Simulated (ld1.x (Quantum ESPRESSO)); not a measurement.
**LDA (PZ) ultrasoft dataset for Tb (Z = 65), scalar-relativistic all-electron reference.**

* Element: Tb
* Generator: ld1.x (Quantum ESPRESSO) 7.5
* Type: ultrasoft
* Functional: LDA (PZ)
* Relativity: scalar-relativistic
* Frozen core: [Xe]
* Valence charge: 11
* Reference configuration: 4f9 5d1 6s1 6p0
* Partial waves: 6s (bound): rcut 2.90, rcutus 3.75 bohr; 6s channel at 4.35 Ry: rcut 2.90, rcutus 3.75 bohr; 6p (bound, empty): rcut 3.70, rcutus 4.75 bohr; 6p channel at 3.7 Ry: rcut 3.70, rcutus 4.75 bohr; 5d (bound): rcut 3.10, rcutus 3.55 bohr; 5d channel at 3.55 Ry: rcut 3.10, rcutus 3.55 bohr; 4f (bound): rcut 0.65, rcutus 0.80 bohr; 4f channel at 3.05 Ry: rcut 0.65, rcutus 0.80 bohr
* Local potential: all-electron potential smoothed inside 0.90 bohr (lloc = -2)
* Core correction: none
* Augmentation charge: PSQ, radius 0.55 bohr

Is a potential produced?

No. ld1.x (Quantum ESPRESSO) 7.5 stopped with "find_q: too many iterations": no Bessel wave vectors were found that match the logarithmic derivative at the chosen radius.

The run behind this lasted 0.19 s of wall time on one thread (processor not recorded).
